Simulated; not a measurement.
The numbers below are computed, except where a source is named.
U, configuration [Rn] 5f3 6d1 7s2 (the NIST ground configuration).

Level of theory: Dirac Kohn-Sham, PBEsol, spin-unpolarised, spherical densities, finite nucleus; open shells are shared between the two j in proportion to 2j + 1; Fermi nuclear charge, rms radius 5.8571 fm (a radial shooting solver on a logarithmic mesh with Libxc functionals).

Energy parts (eV):
total: -763496.41
kinetic: 933443.18
electron-nucleus: -1969050.97
Hartree: 284939.70
exchange-correlation: -12828.32

Orbitals (lengths in bohr, moments of r in powers of bohr):
orbital,occ.,eigenvalue (eV),<1/r>
1s1/2,2,-115608.6,122.4
2s1/2,2,-21593.74,30.95
2p1/2,2,-20846.73,30.94
2p3/2,4,-17022.04,22.79
3s1/2,2,-5450.811,11.27
3p1/2,2,-5105.737,11.18
3p3/2,4,-4224.644,9.028
3d3/2,4,-3668.908,8.933
3d5/2,6,-3490.012,8.497
4s1/2,2,-1388.198,4.830
4p1/2,2,-1231.755,4.724
4p3/2,4,-1001.967,3.981
4d3/2,4,-750.2957,3.802
4d5/2,6,-708.0105,3.649
4f5/2,6,-377.2177,3.382
4f7/2,8,-366.2021,3.325
5s1/2,2,-308.2765,2.143
5p1/2,2,-247.3641,2.033
5p3/2,4,-192.9190,1.757
5d3/2,4,-103.2864,1.534
5d5/2,6,-95.2129,1.477
6s1/2,2,-47.5625,0.9035
6p1/2,2,-29.9536,0.7988
6p3/2,4,-21.0617,0.6823
7s1/2,2,-4.2674,0.3097
5f5/2,1.28571,-3.7360,0.9202
5f7/2,1.71429,-2.9057,0.8916
6d3/2,0.4,-2.6676,0.4136
6d5/2,0.6,-2.1736,0.3864

The highest occupied level is 6d5/2 at -2.174 eV. The electron density at the nucleus is 6.127e+06 e/bohr^3.

The calculation behind this took 0.28 s on one thread (processor not recorded).
